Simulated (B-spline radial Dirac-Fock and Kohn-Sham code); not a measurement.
# Magnetic form factor of the 4d shell of Am⁵⁷⁺

System: americium as Am⁵⁷⁺, [Kr] 4d2.

These are calculated numbers from an atomic code on a B-spline grid; the model is Dirac-Fock orbitals of the configuration average with a finite nucleus. ⟨j_K⟩ is the integral of the 4d radial density with the spherical Bessel function j_K(4πsr), s = sin θ/λ.

```tsv
s (Å⁻¹)	⟨j0⟩	⟨j2⟩	⟨j4⟩
0	1.0000	0.0000	0.0000
0.05	0.9982	0.0007	0.0000
0.1	0.9929	0.0028	0.0000
0.15	0.9840	0.0064	0.0000
0.2	0.9717	0.0112	0.0000
0.25	0.9561	0.0174	0.0001
0.3	0.9374	0.0247	0.0002
0.35	0.9156	0.0332	0.0004
0.4	0.8911	0.0426	0.0007
0.45	0.8639	0.0530	0.0011
0.5	0.8344	0.0640	0.0016
0.6	0.7695	0.0878	0.0032
0.7	0.6983	0.1127	0.0057
0.8	0.6232	0.1377	0.0092
0.9	0.5465	0.1616	0.0138
1	0.4702	0.1834	0.0197
1.1	0.3964	0.2021	0.0268
1.2	0.3266	0.2171	0.0349
1.4	0.2045	0.2343	0.0538
1.6	0.1106	0.2338	0.0745
```

Radial moments of the shell: ⟨r²⟩ = 0.09708, ⟨r⁴⟩ = 0.01371, ⟨r⁶⟩ = 0.002518 in powers of bohr.
